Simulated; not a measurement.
All-electron atom: U3+ in [Rn] 5f3 (the NIST ground configuration).

Method: Dirac Kohn-Sham, HCTH/407, spin-unpolarised, spherical densities, finite nucleus; open shells are shared between the two j in proportion to 2j + 1; Fermi nuclear charge, rms radius 5.8571 fm; computed with a radial shooting solver on a logarithmic mesh with Libxc functionals.

Energy parts (Ry):
total: -56155.9332
kinetic: 68646.9143
electron-nucleus: -144643.9670
Hartree: 20826.5001
exchange-correlation: -985.3805

Orbitals (lengths in bohr, moments of r in powers of bohr; r(90%) holds 90 % of the orbital's charge):
orbital     occ.  eigenvalue (Ry)      <r>       <r^4>   <1/r>  r(90%)  small-component weight
1s1/2          2        -8499.534  0.01367   1.966e-07   122.4  0.0253                1.27e-01
2s1/2          2        -1590.043  0.05656  0.00002665   30.95  0.0895                3.00e-02
2p1/2          2        -1535.393  0.04577  0.00001520   30.95  0.0775                3.02e-02
2p3/2          4        -1254.198  0.05598  0.00002869   22.79  0.0910                2.55e-02
3s1/2          2        -402.9115   0.1472   0.0009470   11.27   0.217                1.03e-02
3p1/2          2        -377.6260   0.1382   0.0008011   11.19   0.209                1.03e-02
3p3/2          4        -312.8057   0.1566    0.001273   9.033   0.235                8.90e-03
3d3/2          4        -272.0540   0.1350   0.0008048   8.939   0.210                8.80e-03
3d5/2          6        -258.8736   0.1404   0.0009191   8.503   0.217                8.45e-03
4s1/2          2        -103.9982   0.3200     0.01921   4.835   0.458                3.74e-03
4p1/2          2        -92.51980   0.3181     0.01951   4.730   0.461                3.65e-03
4p3/2          4        -75.59082   0.3546     0.02975   3.986   0.512                3.11e-03
4d3/2          4        -57.10893   0.3512     0.03119   3.808   0.520                2.91e-03
4d5/2          6        -53.98751   0.3621     0.03506   3.655   0.536                2.78e-03
4f5/2          6        -29.65898   0.3512     0.03737   3.389   0.545                2.44e-03
4f7/2          8        -28.84389   0.3566     0.03955   3.332   0.552                2.39e-03
5s1/2          2        -24.43659   0.6673      0.3476   2.146   0.942                1.20e-03
5p1/2          2        -19.95977   0.6937      0.4172   2.036   0.988                1.11e-03
5p3/2          4        -15.94355   0.7727      0.6421   1.761    1.10                9.28e-04
5d3/2          4         -9.34445   0.8655       1.095   1.539    1.26                7.37e-04
5d5/2          6         -8.74663   0.8936       1.246   1.481    1.30                6.97e-04
5f5/2    1.28571         -1.95930    1.381       10.67  0.9588    2.20                3.15e-04
5f7/2    1.71429         -1.89294    1.414       11.83  0.9359    2.26                3.02e-04
6s1/2          2         -5.18583    1.465       8.135  0.9091    2.07                2.95e-04
6p1/2          2         -3.87572    1.625       12.73  0.8102    2.32                2.39e-04
6p3/2          4         -3.19349    1.837       20.83  0.7014    2.63                1.88e-04
6d3/2          0         -1.67921    2.502       76.53  0.5058    3.68                9.94e-05
6d5/2          0         -1.61816    2.587       86.75  0.4876    3.79                9.31e-05
7s1/2          0         -1.61354    3.280       193.5  0.3871    4.57                6.48e-05

The highest occupied level is 5f7/2 at -25.755 eV. Summed over all electrons, <r^2> = 51.56 bohr^2, which gives a Langevin (diamagnetic) susceptibility term of -40.8 x 10^-6 cm^3/mol. The density falls to 0.001 e/bohr^3 at r = 3.60 bohr. For comparison, the ionisation energy in NIST's Atomic Spectra Database is 37 eV (measured). In exact Kohn-Sham theory the highest level is minus the ionisation energy, but local and semilocal functionals leave it too shallow, through self-interaction and a potential that decays too fast; potentials with the right tail come closer.

Beside tabulated values, note that spin-unpolarised runs miss the spin-polarisation part of the exchange energy of open shells.

Run time: the calculation behind this took 0.28 s on one thread (processor not recorded).
